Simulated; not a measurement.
Program: an electronic-structure code.

Input:

```yaml
accuracy: low
crystal:
  lattice:
    - [6.92, 0.0, 0.0]
    - [-5.19, 8.989344, 0.0]
    - [0.0, 0.0, 5.53254]
  atoms:
    - { symbol: Tl, position: [-0.01824862, 0.03594226, -0.0891126] }
    - { symbol: Tl, position: [0.12648279, 0.25235366, 0.43293442] }
    - { symbol: Tl, position: [-0.07755128, 0.32403563, -0.05773111] }
    - { symbol: Tl, position: [0.17548698, 0.57015283, 0.5928011] }
    - { symbol: Tl, position: [-0.02964276, 0.70369756, -0.01145679] }
    - { symbol: Tl, position: [0.12379877, 0.84138623, 0.46409236] }
    - { symbol: Tl, position: [0.39335322, -0.01304083, -0.0017146] }
    - { symbol: Tl, position: [0.55524582, 0.17008812, 0.47899989] }
    - { symbol: Tl, position: [0.4554423, 0.2868263, -0.02407121] }
    - { symbol: Tl, position: [0.63590383, 0.55407847, 0.58430591] }
    - { symbol: Tl, position: [0.47207377, 0.62421363, 0.08851592] }
    - { symbol: Tl, position: [0.62972065, 0.8591677, 0.51430236] }
    - { symbol: F, position: [0.83982809, 0.45480181, 0.34181744] }
basis:
  ecutwfc: 420.0
kpoints:
  mp_grid: { grid: [3, 2, 3] }
hamiltonian:
  xc: pbe
scf:
  occupations: { method: fermi_dirac, width: 0.1 }
  lower_state_search: "off"
  max_iter: 90
md:
  timestep: -0.5
  n_steps: 25
  ensemble: nvt_nose_hoover
  temperature: 1680.0
  initial_velocities: maxwell_boltzmann
  seed: 862360
  nose_hoover: { tau: 5.0, chain_length: 1 }
```

Run as:

```bash
$ dft run input.yaml --threads 4 --pin off --max-ram 10240MiB --backend cpu --events-out ev --progress --plain --runs-dir out
```

What happens when this is run?

The program refused the input.

```
Error: invalid value for `md.timestep`: must be finite and > 0; got -0.5 fs
```

Time and hardware: the PBE dynamics run behind this (13 atoms in its input) lasted 0.03 s of wall time on 4 threads of Arm Neoverse V1. The host was shared, so the time is rough. The program was a development build.
